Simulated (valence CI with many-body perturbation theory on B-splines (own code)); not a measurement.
# Energy levels of Mt LXXIX

Level of theory: relativistic CI+MBPT: three valence electrons over a frozen Dirac-Fock core [Ar] 3d10, radial functions for each j: 11 s, 11 p, 10 d, 8 f, 5 g, 2 h, with the one-electron correlation potential Σ1, the two-electron term Σ2, the three-electron term Σ3, Breit, model QED; selected CI, second order for the rest, scaled by the run's own slope (own B-spline code, finite nucleus).

No measured spectrum was set against this ion. As an estimate, large intervals hold to a few tenths of a per cent, small ones and those within an open d or f shell to about a per cent.

Levels 46 to 90 of 175, with energies above the lowest level, (4s^2 4p1/2) J=1/2. "Leading %" is the weight of the configuration and term that name the level; weights of strongly mixed levels are sums over their largest components and can fall short, so below about 35 % the name and the second component can differ from the true leading terms, or belong to a minority configuration. In the jj column 3d3/2^4 stands for four electrons in 3d with j = 3/2. Lifetimes count E1, E2, E3, M1 and M2 decay at the calculated energies, and are blank where another channel may lead or the interval is too uncertain; long ones can be off by a factor of two.

| No. | Configuration | Term | J | E (eV) | Leading % | g | Lifetime | Leading jj |
| --- | --- | --- | --- | --- | --- | --- | --- | --- |
| 46 | 4s4p4d | ⁴F° | 9/2 | 2246.8 | 100 | 1.320 | 249 ps | 4s 4p3/2 4d5/2 (100 %) |
| 47 | 4s4p4d | ²D° | 5/2 | 2265.9 | 45 | 1.349 | 174 fs | 4s 4p3/2 4d5/2 (99 %) |
| 48 | 4s4p4d | ²F° | 7/2 | 2274.2 | 50 | 1.248 | 227 fs | 4s 4p3/2 4d5/2 (99 %) |
| 49 | 4s4p4d | ²D° | 3/2 | 2276.9 | 45 | 1.123 | 206 fs | 4s 4p3/2 4d5/2 (98 %) |
| 50 | 4s4p4d | ²F° | 7/2 | 2287.5 | 64 | 1.218 | 41.5 fs | 4s 4p3/2 4d5/2 (100 %) |
| 51 | 4s4p4d | ²P° | 1/2 | 2295.5 | 83 | 0.745 | 320 fs | 4s 4p3/2 4d5/2 (98 %) |
| 52 | 4s4p4d | ²P° | 3/2 | 2302.0 | 72 | 1.304 | 40.0 fs | 4s 4p3/2 4d5/2 (99 %) |
| 53 | 4s4p4d | ²D° | 5/2 | 2307.1 | 60 | 1.113 | 39.7 fs | 4s 4p3/2 4d5/2 (98 %) |
| 54 | 4p²4d | ²F | 5/2 | 2310.9 | 48 | 0.951 | 72.5 fs | 4p1/2 4p3/2 4d3/2 (97 %) |
| 55 | 4p²4d | ⁴F | 3/2 | 2315.2 | 42 | 0.891 | 52.9 fs | 4p1/2 4p3/2 4d3/2 (99 %) |
| 56 | 4p²4d | ⁴D | 1/2 | 2315.8 | 80 | 0.170 | 52.2 fs | 4p1/2 4p3/2 4d3/2 (100 %) |
| 57 | 4p²4d | ²G | 7/2 | 2322.6 | 56 | 1.005 | 54.0 fs | 4p1/2 4p3/2 4d3/2 (99 %) |
| 58 | 4p²4d | ²D | 3/2 | 2344.8 | 41 | 1.153 | 22.4 fs | 4p1/2 4p3/2 4d3/2 (96 %) |
| 59 | 4p²4d | ²D | 5/2 | 2346.2 | 37 | 1.131 | 24.0 fs | 4p1/2 4p3/2 4d3/2 (96 %) |
| 60 | 4p²4d | ²P | 1/2 | 2347.7 | 38 | 1.683 | 25.7 fs | 4p1/2 4p3/2 4d3/2 (95 %) |
| 61 | 4s4d² | ⁴F | 3/2 | 2407.9 | 72 | 0.527 | 20.5 fs | 4s 4d3/2^2 (97 %) |
| 62 | 4s4d² | ⁴F | 5/2 | 2419.9 | 37 | 1.044 | 17.8 fs | 4s 4d3/2^2 (93 %) |
| 63 | 4s4d² | ⁴P | 1/2 | 2431.5 | 48 | 2.104 | 18.8 fs | 4s 4d3/2^2 (95 %) |
| 64 | 4p²4d | ⁴D | 7/2 | 2465.3 | 49 | 1.301 | 56.4 fs | 4p1/2 4p3/2 4d5/2 (99 %) |
| 65 | 4p²4d | ²G | 9/2 | 2470.5 | 63 | 1.170 | 87.9 fs | 4p1/2 4p3/2 4d5/2 (94 %) |
| 66 | 4p²4d | ²P | 3/2 | 2476.5 | 50 | 1.319 | 59.4 fs | 4p1/2 4p3/2 4d5/2 (98 %) |
| 67 | 4p²4d | ²D | 5/2 | 2478.7 | 39 | 1.098 | 62.8 fs | 4p1/2 4p3/2 4d5/2 (96 %) |
| 68 | 4p²4d | ⁴P | 5/2 | 2493.6 | 45 | 1.289 | 52.6 fs | 4p1/2 4p3/2 4d5/2 (97 %) |
| 69 | 4p²4d | ²F | 7/2 | 2494.4 | 64 | 1.130 | 68.3 fs | 4p1/2 4p3/2 4d5/2 (93 %) |
| 70 | 4p²4d | ²D | 3/2 | 2501.1 | 59 | 0.928 | 57.9 fs | 4p1/2 4p3/2 4d5/2 (96 %) |
| 71 | 4p²4d | ²P | 1/2 | 2501.3 | 52 | 1.216 | 73.7 fs | 4p1/2 4p3/2 4d5/2 (95 %) |
| 72 | 4s4d² | ⁴F | 7/2 | 2547.3 | 40 | 1.129 | 73.9 fs | 4s 4d3/2 4d5/2 (52 %) |
| 73 | 4s4d² | ⁴F | 5/2 | 2550.9 | 30 | 1.098 | 69.4 fs | 4s 4d3/2 4d5/2 (56 %) |
| 74 | 4s4d² | ²G | 9/2 | 2552.9 | 34 | 1.143 | 65.8 fs | 4s 4p3/2 4f5/2 (52 %) |
| 75 | 4s4d² | ⁴P | 3/2 | 2558.5 | 46 | 1.216 | 60.9 fs | 4s 4d3/2 4d5/2 (63 %) |
| 76 | 4s4d² | ⁴P | 3/2 | 2564.9 | 40 | 1.247 | 79.9 fs | 4s 4p3/2 4f5/2 (56 %) |
| 77 | 4s4d² | ²G | 7/2 | 2565.4 | 35 | 0.998 | 36.8 fs | 4s 4d3/2 4d5/2 (69 %) |
| 78 | 4s4p4f | ⁴F | 5/2 | 2566.2 | 25 | 1.154 | 69.4 fs | 4s 4p3/2 4f5/2 (52 %) |
| 79 | 4s4p4f | ⁴D | 1/2 | 2566.4 | 100 | -0.006 | 645 fs | 4s 4p3/2 4f5/2 (100 %) |
| 80 | 4s4d² | ⁴F | 7/2 | 2567.7 | 28 | 1.126 | 69.0 fs | 4s 4p3/2 4f5/2 (56 %) |
| 81 | 4s4d² | ²F | 5/2 | 2573.4 | 46 | 1.030 | 34.8 fs | 4s 4d3/2 4d5/2 (74 %) |
| 82 | 4s4d² | ²P | 3/2 | 2580.0 | 39 | 1.072 | 36.5 fs | 4s 4d3/2 4d5/2 (78 %) |
| 83 | 4s4d² | ²G | 9/2 | 2583.6 | 35 | 1.180 | 62.6 fs | 4s 4d3/2 4d5/2 (47 %) |
| 84 | 4s4d² | ²P | 1/2 | 2585.5 | 64 | 1.275 | 30.6 fs | 4s 4d3/2 4d5/2 (94 %) |
| 85 | 4p4d² | ⁴G° | 5/2 | 2588.7 | 50 | 0.748 | 132 fs | 4p1/2 4d3/2^2 (100 %) |
| 86 | 4s4p4f | ²F | 5/2 | 2589.4 | 51 | 0.938 | 38.2 fs | 4s 4p3/2 4f5/2 (77 %) |
| 87 | 4s4p4f | ²D | 3/2 | 2596.2 | 63 | 0.771 | 36.4 fs | 4s 4p3/2 4f5/2 (89 %) |
| 88 | 4s4p4f | ²G | 7/2 | 2602.3 | 38 | 0.977 | 44.4 fs | 4s 4p3/2 4f5/2 (59 %) |
| 89 | 4s4p4f | ⁴G | 11/2 | 2605.3 | 100 | 1.260 | 1.33 ps | 4s 4p3/2 4f7/2 (100 %) |
| 90 | 4s4p4f | ⁴F | 9/2 | 2611.6 | 47 | 1.219 | 499 fs | 4s 4p3/2 4f7/2 (84 %) |

Where two levels of one J and parity lie close, their mixing, g and order are uncertain.

Time and hardware: the run behind this took 2.1 min (wall time) on one thread of Intel Xeon Platinum 8259CL (Skylake/Cascade Lake). The host was shared with other jobs.
